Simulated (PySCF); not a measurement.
Geometry (Å), atoms numbered from 1 in this order:
```xyz
31

Al    0.999    0.016    0.805
C     0.778    0.031    2.770
H    -0.281    0.094    3.073
H     1.298    0.888    3.235
H     1.197   -0.872    3.247
C     2.855    0.033    0.125
H     3.422   -0.861    0.439
H     3.426    0.900    0.502
H     2.899    0.072   -0.977
N    -0.034    1.428   -0.004
C     0.378    2.771    0.346
C    -1.057    1.242   -0.828
C    -1.771    2.439   -1.388
C    -1.521   -0.027   -1.216
C    -1.019   -1.280   -0.822
C    -1.693   -2.500   -1.383
N     0.006   -1.431    0.007
C     0.459   -2.760    0.361
H     0.700    3.357   -0.532
H     1.235    2.722    1.034
H    -0.417    3.339    0.859
H    -2.192    3.059   -0.581
H    -1.078    3.082   -1.954
H    -2.588    2.139   -2.055
H    -2.367   -0.041   -1.902
H    -2.515   -2.227   -2.055
H    -2.097   -3.132   -0.577
H    -0.976   -3.121   -1.944
H     0.821   -3.330   -0.513
H    -0.327   -3.359    0.853
H     1.298   -2.683    1.068
```

Level of theory: geometry from PBE0-D3(BJ)/def2-SVP, GIAO B3LYP/pcSseg-1 (pcSseg-2 on Al) shieldings, in PySCF (no solvent model, one averaged value for each set of equivalent atoms, relativity neglected, a single conformation).

δ = σ(ref) − σ, references computed at the same level: ¹³C (179.24 ppm), ¹H (31.38 ppm) against TMS; ²⁷Al (571.15 ppm) vs [Al(H2O)6]3+; NH3 for ¹⁵N (263.54 ppm).

```tsv
atoms	nucleus	count	δ (ppm)
N10/N17	¹⁵N	2	183.2
H25	¹H	1	4.62
C12/C15	¹³C	2	?
H19/H20/H21/H29/H30/H31	¹H	6	?
Al1	²⁷Al	1	161.3
H3/H4/H5/H7/H8/H9	¹H	6	-0.88
C13/C16	¹³C	2	23.0
C11/C18	¹³C	2	35.1
H22/H23/H24/H26/H27/H28	¹H	6	1.86
C2/C6	¹³C	2	-13.9
C14	¹³C	1	?
```

Fill in the missing shifts.

Answers


- C12/C15: 174.5 ppm, carbon bonded to 2 C, N
- C14: 100.0 ppm, carbon bonded to 2 C, H
- H19/H20/H21/H29/H30/H31: 2.76 ppm, hydrogen on a carbon bonded to N

Shifts are as computed, not scaled to solution data. Of 1313 compounds with measured shifts, 239 miss one by over three times the rms of a fit or turn the order of signals round; such compounds aren't used in these exercises. Experimental scales use liquid or dissolved standards, which lie at an offset from isolated NH3 (liquid NH3: subtract about 20 ppm). Unscaled 15N shifts of sp2 nitrogen come out 20 to 40 ppm too high even then.

Timing: the B3LYP/pcSseg-1 Al:pcSseg-2 NMR shielding run behind this (31 atoms in its input) took 38 s on 2 threads of AMD EPYC 9R45, with a peak memory of 2.5 GiB. The host was shared with other jobs, which can slow a run.
